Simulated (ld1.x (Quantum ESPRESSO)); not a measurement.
**Pseudopotential generation for Re (Z = 75): TM, LDA (PZ), fully relativistic.**

- Element: rhenium (Re)
- Generator: ld1.x (Quantum ESPRESSO) 7.5
- Type: norm-conserving Troullier–Martins (Kleinman–Bylander form)
- Functional: LDA (PZ)
- Relativity: fully relativistic
- Frozen core: [Kr] 4d10 4f14
- Valence charge: 15
- Reference configuration: 5s2 5p6 5d5 6s0 6p0 (charge +2)
- Partial waves: 5s (bound): rc 1.30 bohr; 5p (bound): rc 1.20 bohr; 5d (bound): rc 2.00 bohr
- Local potential: the d channel
- Core correction: Bessel-smoothed model core, default radius (core density twice the valence density)

Open shells are filled in proportion to 2j + 1 (rel_dist='average').

All-electron outer shells of the reference configuration (LDA (PZ), scalar-relativistic, ld1.x):

```
shell  level (eV)  outermost node (bohr)  outermost maximum (bohr)
   5s     -102.24                   0.52                      0.93
   5p      -63.95                   0.56                      1.06
   4f      -59.35                      –                      0.41
   5d      -21.73                   0.62                      1.41
   6s      -20.44                   1.23                      2.39
   6p      -13.58                   1.46                      2.99
```

(1) Estimate the cutoffs (Ry, on a coarse ladder) from which the occupation-weighted sum of valence levels, in a spherical-Bessel basis at the reference potential, stays within 10 and 1 mRy of its value at 400 Ry.

(2) Does the potential have ghost states?

Results:

(1) 120 Ry and 180 Ry.

(2) Ghost state, extra bound levels that the all-electron valence spectrum of the same l lacks: s at -1365.9 eV. A true bound ghost makes a file unfit for plane-wave use.

Its largest configuration-test error is -1080 meV (5s2 5p6 5d5 6s2 6p0), which is poor. 1 of 7 tests not solved or not reliable. Not counted: 5s2 5p5 5d5 6s2 6p0 (solver errors, printed error -1955 eV).

Cost: the run behind this took 3.9 s of wall time on one thread (processor not recorded).
